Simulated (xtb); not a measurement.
xtb input (GFN2-xTB):

```bash
xtb mol.xyz --gfn 2 --ohess tight --chrg -1 --uhf 1
```
mol.xyz:
```
3

Te     0.01402436     0.77151767    -0.01402458
H     -1.17025163    -0.38997573     0.00423775
H      1.17078358    -0.38337011    -0.01608098
```

Output:

```
-----------------------------------------------------------
     |                   =====================                   |
     |                           x T B                           |
     |                   =====================                   |
     |                         S. Grimme                         |
     |          Mulliken Center for Theoretical Chemistry        |
     |                    University of Bonn                     |
      -----------------------------------------------------------

   xtb is free software: you can redistribute it and/or modify it under
   the terms of the GNU Lesser General Public License as published by
   the Free Software Foundation, either version 3 of the License, or
   (at your option) any later version.

   xtb is distributed in the hope that it will be useful,
   but WITHOUT ANY WARRANTY; without even the implied warranty of
   MERCHANTABILITY or FITNESS FOR A PARTICULAR PURPOSE.  See the
   GNU Lesser General Public License for more details.

   Cite this work as:
   * C. Bannwarth, E. Caldeweyher, S. Ehlert, A. Hansen, P. Pracht,
     J. Seibert, S. Spicher, S. Grimme, WIREs Comput. Mol. Sci., 2020, 11,
     e01493. DOI: 10.1002/wcms.1493

   for GFN2-xTB:
   * C. Bannwarth, S. Ehlert and S. Grimme., J. Chem. Theory Comput., 2019,
     15, 1652-1671. DOI: 10.1021/acs.jctc.8b01176
   for GFN1-xTB:
   * S. Grimme, C. Bannwarth, P. Shushkov, J. Chem. Theory Comput., 2017,
     13, 1989-2009. DOI: 10.1021/acs.jctc.7b00118
   for GFN0-xTB:
   * P. Pracht, E. Caldeweyher, S. Ehlert, S. Grimme, ChemRxiv, 2019, preprint.
     DOI: 10.26434/chemrxiv.8326202.v1
   for GFN-FF:
   * S. Spicher and S. Grimme, Angew. Chem. Int. Ed., 2020, 59, 15665-15673.
     DOI: 10.1002/anie.202004239

   for ALPB and GBSA implicit solvation:
   * S. Ehlert, M. Stahn, S. Spicher, S. Grimme, J. Chem. Theory Comput.,
     2021, 17, 4250-4261. DOI: 10.1021/acs.jctc.1c00471

   for ddCOSMO and CPCM-X implicit solvation:
   * M. Stahn, S. Ehlert, S. Grimme, J. Phys. Chem. A,
     2023, XX, XXXX-XXXX. DOI: 10.1021/acs.jpca.3c04382

   for DFT-D4:
   * E. Caldeweyher, C. Bannwarth and S. Grimme, J. Chem. Phys., 2017,
     147, 034112. DOI: 10.1063/1.4993215
   * E. Caldeweyher, S. Ehlert, A. Hansen, H. Neugebauer, S. Spicher,
     C. Bannwarth and S. Grimme, J. Chem. Phys., 2019, 150, 154122.
     DOI: 10.1063/1.5090222
   * E. Caldeweyher, J.-M. Mewes, S. Ehlert and S. Grimme, Phys. Chem. Chem. Phys.
     2020, 22, 8499-8512. DOI: 10.1039/D0CP00502A

   for sTDA-xTB:
   * S. Grimme and C. Bannwarth, J. Chem. Phys., 2016, 145, 054103.
     DOI: 10.1063/1.4959605

   in the mass-spec context:
   * V. Asgeirsson, C. Bauer and S. Grimme, Chem. Sci., 2017, 8, 4879.
[...]
     2   1 H    0.500 --     1 Te   0.485
     3   1 H    0.921 --     1 Te   0.907
 ---------------------------------------------------------------------------

Topologies differ in total number of bonds
Writing topology from bond orders to xtbtopo.mol

molecular dipole:
                 x           y           z       tot (Debye)
 q only:        1.720       0.457      -0.002
   full:        1.547       0.357       0.000       4.036
molecular quadrupole (traceless):
                xx          xy          yy          xz          yz          zz
 q only:      -14.810      -2.379       7.170       0.169       0.013       7.641
  q+dip:      -13.994      -2.636       6.708       0.165       0.018       7.287
   full:      -13.239      -3.142       7.955       0.145       0.000       5.284
Molecule has the following symmetry elements: (sigma)
It seems to be the Cs point group

           -------------------------------------------------
          |                Geometry Summary                 |
           -------------------------------------------------

      molecular mass/u    :      129.6190080
   center of mass at/Å    :        0.2152321       0.4263013      -0.0133888
  moments of inertia/u·Å² :        0.7758698E+00   0.8723173E+01   0.9499043E+01
rotational constants/cm⁻¹ :        0.2172740E+02   0.1932512E+01   0.1774666E+01

           -------------------------------------------------
          |               Frequency Printout                |
           -------------------------------------------------
 projected vibrational frequencies (cm⁻¹)
eigval :       -0.00    -0.00     0.00     0.00     0.00     0.00
eigval :      271.44   619.19  1460.59
 reduced masses (amu)
   1:  1.01   2:125.31   3:127.60   4:125.68   5:  1.17   6:  1.35   7:  2.95   8:  2.18
   9:  1.61
 IR intensities (km·mol⁻¹)
   1: 65.21   2:  5.43   3:  0.12   4:  5.92   5:370.75   6:162.36   7:596.73   8:******
   9:******
 Raman intensities (Ä⁴*amu⁻¹)
   1:  0.00   2:  0.00   3:  0.00   4:  0.00   5:  0.00   6:  0.00   7:  0.00   8:  0.00
   9:  0.00
 output can be read by thermo (or use thermo option).
 writing <g98.out> molden fake output.
 recommended (thermochemical) frequency scaling factor: 1.0
           -------------------------------------------------
          |             Thermodynamic Functions             |
           -------------------------------------------------

cs  symmetry found (for desy threshold:  0.10E+00) used in thermo

          ...................................................
          :                      SETUP                      :
          :.................................................:
          :  # frequencies                           3      :
          :  # imaginary freq.                       0      :
          :  linear?                             false      :
          :  only rotor calc.                    false      :
          :  symmetry                               cs      :
          :  rotational number                       1      :
          :  scaling factor                  1.0000000      :
          :  rotor cutoff                   50.0000000 cm⁻¹ :
          :  imag. cutoff                  -20.0000000 cm⁻¹ :
          :.................................................:

    mode    ω/cm⁻¹     T·S(HO)/kcal·mol⁻¹    T·S(FR)/kcal·mol⁻¹   T·S(vib)
   ------------------------------------------------------------------------
       1    271.44    -0.47318 ( 99.88%)    -0.55250 (  0.12%)    -0.47327
   ------------------------------------------------------------------------

   temp. (K)  partition function   enthalpy   heat capacity  entropy
                                   cal/mol     cal/K/mol   cal/K/mol   J/K/mol
 298.15  VIB   1.44                  384.412      2.802      2.019
         ROT   613.                  888.752      2.981     15.734
         INT   884.                 1273.164      5.783     17.753
         TR   0.143E+28             1481.254      4.968     40.473
         TOT                        2754.4179    10.7515    58.2263   243.6190

       T/K    H(0)-H(T)+PV         H(T)/Eh          T*S/Eh         G(T)/Eh
   ------------------------------------------------------------------------
    298.15    0.438944E-02    0.974589E-02    0.276652E-01   -0.179193E-01
   ------------------------------------------------------------------------

         :::::::::::::::::::::::::::::::::::::::::::::::::::::
         ::                  THERMODYNAMIC                  ::
         :::::::::::::::::::::::::::::::::::::::::::::::::::::
         :: total free energy          -4.226334564984 Eh   ::
         ::.................................................::
         :: total energy               -4.208415244432 Eh   ::
         :: zero point energy           0.005356449393 Eh   ::
         :: G(RRHO) w/o ZPVE           -0.023275769946 Eh   ::
         :: G(RRHO) contrib.           -0.017919320553 Eh   ::
Note: The following floating-point exceptions are signalling: IEEE_UNDERFLOW_FLAG IEEE_DENORMAL
normal termination of xtb
         :::::::::::::::::::::::::::::::::::::::::::::::::::::

optimized geometry written to: xtbopt.xyz

           -------------------------------------------------
          | TOTAL ENERGY               -4.208415244432 Eh   |
          | TOTAL ENTHALPY             -4.198669350703 Eh   |
          | TOTAL FREE ENERGY          -4.226334564984 Eh   |
          | GRADIENT NORM               0.000003620979 Eh/α |
          | HOMO-LUMO GAP               4.213734973618 eV   |
           -------------------------------------------------

------------------------------------------------------------------------
------------------------------------------------------------------------
 total:
 SCF:
 ANC optimizer:
 analytical hessian:
```
